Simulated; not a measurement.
Reactions of `[F][InH2]`.

Program: an electronic-structure code. Geometries: PBE0-D4/def2-TZVP. ΔE: electronic, gas phase. CCSD(T)/CBS adds triple-zeta CCSD(T) − MP2 to the extrapolated MP2 energy (def2 sets, frozen cores). This one scheme is used for every species. DFT in def2-TZVPP. def2 core potentials past Kr. For Ge, In outer-core shells are correlated without core-valence functions, which leaves a few kJ/mol of doubt a bond. Scalar relativity is left out up to krypton. Each species was taken in one conformer, which may not be the lowest. Close contacts that the SMILES don't draw, and that count in the energies: S···B 2.08 Å in `B[SiH](F)S`; S···B 2.09 Å in `B[SiH](F)[S][InH2]`.

```
                                                                                   reaction  HF/CBS(def2) (kJ/mol)  MP2/CBS(def2) (kJ/mol)  PBE-D4 (kJ/mol)  CCSD(T)/CBS(def2) (kJ/mol)
                                                  `[F][InH2]` + `C=N` → `C=[N][InH2]` + H–F                     97                      73               84                          79
                                    `[F][InH2]` + `B[SiH](F)S` → `B[SiH](F)[S][InH2]` + H–F                    -26                     -84              -50                         -71
                             `[F][InH2]` + `ClB1CO[SiH2]1` → `[F][InH][Cl]` + `B1CO[SiH2]1`                    -38                     -19               -3                         -19
`[F][InH2]` + `CC(C)[NH][Ge]([Cl])([Cl])[Cl]` → `CC(C)[NH][InH][F]` + `[Cl][GeH]([Cl])[Cl]`                     16                       3               10                           4
                                 `[F][InH2]` + `BC(F)C[SiH3]` → `[F][InH][F]` + `BCC[SiH3]`                   -136                    -155             -129                        -143
                                                   `[F][InH2]` + CH₃OH → `C[O][InH2]` + H–F                     59                      32               41                          36
                              `[F][InH2]` + `OB(F)[NH][GeH3]` → `[F][InH][GeH3]` + `NB(O)F`                    -31                     -46              -54                         -44
                                `[F][InH2]` + `B[N](C)[GeH3]` → `C[N]([GeH3])[InH2]` + `BF`                     62                      50               68                          55
                                       `[F][InH2]` + `N#COC(O)O` → `N#C[O][InH][F]` + `OCO`                    -95                    -100              -77                         -94
```

Largest T1 diagnostic: 0.017, for `N#C[O][InH][F]`.

Wall times of runs on species here (2 to 16 atoms): PBE-D4/def2-TZVPP single point (26 runs), 0.2 to 9 s each on 2 to 5 threads, plus one NVIDIA H100 GPU for 3 of the runs; PBE0-D4/def2-TZVPP single point (26 runs), 0.15 to 7.5 s each on 2 to 5 threads, plus one NVIDIA H100 GPU for 3 of the runs; CCSD(T)/def2-TZVPP single point (26 runs), 0.25 s to 6.1 min each on 2 to 5 threads, plus one NVIDIA H100 GPU for 5 of the runs; PBE0-D4/def2-TZVP vibrational analysis (21 runs), 1.2 s to 6.7 min each on 2 to 5 threads, plus one NVIDIA H100 GPU for 3 of the runs. They ran on various AMD EPYC, Arm Neoverse and Intel Xeon processors (where recorded). Some hosts and some GPUs were shared with other jobs. The program was a development build.
